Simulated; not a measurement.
`C[Si](C)(N)F` → `CF` + `C[Si]N` at 400 K and 1 bar (silylene formation by 1,1-elimination).

Computed with an electronic-structure code on PBE0-D4/def2-TZVP structures; ΔE is electronic, products minus reactants. CCSD(T)/CBS adds triple-zeta CCSD(T) − MP2 to the extrapolated MP2 energy (def2 sets, frozen cores). This one scheme is used for every species. Each species was taken in one conformer, which may not be the lowest.

```tsv
species	CCSD(T)/CBS energy (Eh)	H − E (kJ/mol)	S (J/(mol·K))
`C[Si](C)(N)F`	-524.63708	308.9	397.8
`CF`	-139.63461	117.5	234.3
`C[Si]N`	-384.84019	187.7	321.2
```

H − E and S are ideal-gas, rigid-rotor, harmonic terms from PBE0-D4/def2-TZVP, for one conformer and one mirror image of each species. 1 Eh = 2625.50 kJ/mol, R = 8.31446 J/(mol·K).

Task: By hand: ΔE, ΔH, ΔS and ΔG.

Result: ΔE = (-139.63461) + (-384.84019) − (-524.63708) = 0.16228 Eh = 426.1 kJ/mol. Δ(H − E) = 117.5 + 187.7 − 308.9 = -3.7, so ΔH = 422.4 kJ/mol. ΔS = 234.3 + 321.2 − 397.8 = 157.7 J/(mol·K). ΔG = 422.4 − 400 × (157.7)/1000 = 359.3 kJ/mol.

Task: By hand: the equilibrium constant, and the temperature at which ΔG would vanish if ΔH and ΔS stayed fixed.

Result: log₁₀ K = −ΔG/(RT ln 10) = -46.9. ΔG = 0 at ΔH/ΔS = 2679 K, far beyond where these terms or the molecules hold.

The number of gas molecules changes by +1, which sets the sign of ΔS. A doubt of 5 kJ/mol in ΔE shifts log₁₀ K by 0.7 here. Other conformers and mirror images would add mixing entropy, several J/(mol·K) or more a flexible species. Modes under 60 cm⁻¹, often nearly free rotors, make the harmonic entropy too high. These are equilibria of isolated gas molecules and say nothing of rates. Largest T1 diagnostic: 0.013 (customary marks: 0.02 for closed shells, 0.045 for open ones).

Wall times of runs on species here (5 to 13 atoms): PBE0-D4/def2-TZVP relaxation (3 runs), 4.2 to 46 s each; PBE0-D4/def2-TZVP vibrational analysis (3 runs), 7.5 s to 2.5 min each. They ran on 2 to 4 threads of Intel Xeon at 2.8 GHz (where recorded). Some hosts were shared, so the times are rough. The program was a development build.
